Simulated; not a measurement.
The numbers below are computed, except where a source is named.
All-electron atom: the palladium ion Pd+ in [Kr] 4d9.

Level of theory: scalar-relativistic Kohn-Sham, BLYP, spin-polarised, spherical densities, point nucleus; open shells are filled with parallel spins first (spin-orbit coupling, left out, can overturn this in heavy ions) (a radial shooting solver on a logarithmic mesh with Libxc functionals).

Energy parts (eV):
part                       energy
total                 -137312.253
kinetic                142435.570
electron-nucleus      -331291.368
Hartree                 55465.611
exchange-correlation    -3922.066

Orbitals (lengths in bohr, moments of r in powers of bohr; <r^-3> diverges for s and p1/2):
orbital,occ.,eigenvalue (eV),<r>,<1/r>,<r^4>,<r^-3>
1s up,1,-24181.93,0.03185,48.24,4.881e-06,-
1s down,1,-24181.93,0.03185,48.24,4.881e-06,-
2s up,1,-3540.396,0.1383,10.94,0.0008748,-
2s down,1,-3540.233,0.1383,10.94,0.0008747,-
2p up,3,-3175.618,0.1206,10.58,0.0006268,3506
2p down,3,-3175.493,0.1206,10.58,0.0006267,3506
3s up,1,-647.3464,0.3794,3.826,0.04167,-
3s down,1,-647.2631,0.3794,3.826,0.04165,-
3p up,3,-527.4909,0.3788,3.645,0.04482,618.3
3p down,3,-527.3963,0.3788,3.645,0.04479,618.2
3d up,5,-337.0441,0.3577,3.419,0.04395,84.15
3d down,5,-336.8972,0.3577,3.419,0.04391,84.14
4s up,1,-96.9655,0.9448,1.458,1.550,-
4s down,1,-96.2888,0.9443,1.459,1.548,-
4p up,3,-62.7311,1.040,1.305,2.452,99.78
4p down,3,-62.0312,1.039,1.305,2.457,99.97
4d up,5,-14.8627,1.461,0.9304,14.50,7.473
4d down,4,-14.2227,1.474,0.9253,15.36,7.404

The highest occupied level is 4d down at -14.223 eV. Spin moment in Bohr magnetons: 1. Summed over all electrons, <r^2> = 36.27 bohr^2, which gives a Langevin (diamagnetic) susceptibility term of -28.7 x 10^-6 cm^3/mol.

The run behind this needed 0.25 s of wall time on one thread of Intel Xeon Platinum 8488C. The host was shared with other jobs.
